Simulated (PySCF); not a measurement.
Gas-phase XPS of `F[SiH]1CCOCC1`, computed

C4H9FOSi.
Structure used (PBE0-D3(BJ)/def2-SVP), in Å, numbered top down from 1:
```xyz
16
C4H9FOSi angstrom
F      0.6865   -0.4128   -2.3445
Si     0.4135   -1.1101   -0.8885
C     -1.3393   -0.7152   -0.3698
C     -1.4055    0.7116    0.1880
O     -0.4798    0.9504    1.2162
C      0.8548    1.0710    0.7976
C      1.4841   -0.2669    0.3919
H      0.6908   -2.5651   -1.0532
H     -1.6518   -1.4310    0.4100
H     -2.0375   -0.8312   -1.2154
H     -2.3983    0.9099    0.6205
H     -1.2572    1.4413   -0.6351
H      0.9262    1.7899   -0.0448
H      1.4010    1.5120    1.6457
H      1.5489   -0.9231    1.2775
H      2.5125   -0.1183    0.0233
```

Computed with delta-SCF UKS SCAN, pcX-2 on the ionised atom, pcseg-1 elsewhere, spin-free X2C in PySCF 2.14.0. These are vertical core ionisation energies against the vacuum level, from separate self-consistent calculations with and without the core hole.

Task: Give the core binding energies atom by atom.

Result: 
```tsv
atom(s)	bonded to	level	binding energy (eV)	2p1/2 (eV)	above the level's lowest (eV)	count
Si2	F, 2 C and H	Si 1s	1847.34	–	0.00	1
F1	Si	F 1s	691.93	–	0.00	1
O5	2 C	O 1s	538.28	–	0.00	1
C4/C6	O, C and 2 H	C 1s	292.19	–	+1.88	2
C3/C7	C, 2 H and Si	C 1s	290.31	–	0.00	2
Si2	F, 2 C and H	Si 2p3/2	107.44	108.07	0.00	1
```

Lowest listed C 1s: C3/C7, bonded to C, 2 H and Si. Highest, 1.88 eV above it: C4/C6, bonded to O, C and 2 H.

Task: Express the binding energy of F 1s of F1 in atomic units and per mole.

Result: 691.93 eV = 25.4280 Eh = 66761 kJ/mol.

Task: What is the longest wavelength that can ionise F 1s of F1 vertically?

Result: λ = hc/E = 12398.42 eV Å / 691.93 eV = 17.919 Å.

Atoms equivalent by their bonding share one computed value, that of the first of them. The 2p values aren't plain energy differences: one relaxed spin-free 2p hole is combined with a matrix within the shell (ground-state 2p orbital-energy differences and spin–orbit coupling). 2p3/2, the mean of its two sublevels, lies a third of the splitting below the shell's mean and 2p1/2 two thirds above it; the statistical areas are 2:1. 2p1/2 minus 2p3/2 (ligand field included): Si 0.63 eV. One conformer (not necessarily the lowest) at the PBE0-D3(BJ)/def2-SVP geometry, without solvent, vibrations or thermal averaging.

Time: 2.0 min of wall time; peak memory 0.62 GiB. Hardware: one thread, Arm Neoverse N1 (aarch64), no GPU, shared host with 64 logical CPUs at a one-minute load of 55.
